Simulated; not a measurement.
The gradient vanishes at this geometry of W(O)2F2.

```xyz
5

W     -0.0093     0.0022    -0.0030
O      1.5721    -0.1478    -0.8171
O      0.7437    -0.4126     1.5616
F     -0.7098     1.5556    -0.7890
F     -1.5968    -0.9972     0.0474
```
Charge 0, spin multiplicity 3.

Q: Is this stationary point a minimum or a saddle point for B3LYP (VWN5)/def2-TZVP with def2 ECPs, unrestricted? Give the evidence from the Hessian.

A: Minimum. Vibrational wavenumbers (cm⁻¹): 125, 156, 170, 189, 268, 296, 663, 671, 893. At this level the state lies 82.8 kcal/mol above the end found at multiplicity 1. At this point <S²> = 2.04. Spin–orbit coupling is left out, which matters for heavy atoms.
